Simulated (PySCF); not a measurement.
Predicted microwave data (CAM-B3LYP/def2-SVPD in PySCF (dipole) on a GFN2-xTB geometry, gas phase) for one isomer of C6H3F3:

```
Rotational constants : A = 2330, B = 1746, C = 998.1 MHz
Dipole components    : |μa| = 0.00 D, |μb| = 3.18 D, |μc| = 0.00 D
Inertial defect      : 0.00 u·Å²
κ                    : 0.12
```

Question: Which candidate fits, each taken in the one conformer that was computed?
A. `[CH:1]#[C:2]/[CH:3]=[CH:4]/[C:5]([F:6])=[C:7]([F:8])[F:9]` with C3–C4–C5–F6 0°
B. `c1(cccc(F)c1F)F`
C. `C(F)(F)(F)C#CC=C=C`

Answer: B. It is Fc1cccc(F)c1F, an asymmetric top, point group C2v. The candidates at the same level (rigid rotor, commonest isotopes):

```
            SMILES  A (MHz)  B (MHz)  C (MHz)  μa (D)  μb (D)  μc (D)  Δ (u·Å²)  point group                        rotor
  C=C=CC#CC(F)(F)F     4218    628.3    607.0    4.21    0.30    0.00    -91.59           Cs  near-prolate asymmetric top
C#C/C=C/C(F)=C(F)F     4099    735.5    623.6    1.12    0.71    0.00      0.00           Cs  near-prolate asymmetric top
     Fc1cccc(F)c1F     2330     1746    998.1    0.00    3.18    0.00      0.00          C2v               asymmetric top
```

`C=C=CC#CC(F)(F)F` has A 81 % too high; `C#C/C=C/C(F)=C(F)F` has A 76 % too high. In the right answer the symmetry axis of this C2v structure is b, so μa and μc vanish by symmetry. No structure here is proved a minimum.

Time and hardware: 3 timed runs behind this (TDDFT CAM-B3LYP/def2-SVPD; inputs of 12 atoms) needed 41 to 45 s of wall time each, on one thread (processor not recorded).
